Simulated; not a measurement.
Input:

Input:
```yaml
crystal:
  periodic: [false, false, false]
  atoms:
    - {symbol: B, position_ang: [-0.61802600, 0.41469115, 0.02416884]}
    - {symbol: F, position_ang: [0.52723220, -0.20936331, -0.00695393]}
    - {symbol: H, position_ang: [-1.65495985, -0.18918598, -0.05825890]}
basis:
  gaussian:
    orbitals: aug-cc-pVDZ
total_charge: -1
magnetization: {spin_polarized: false}
correlation: {method: ccsd_t, electrons: outside_noble_gas}
```

What final total energy does it print?

-124.97532 Eh (CCSD(T)/aug-cc-pVDZ). The basis has 55 functions.
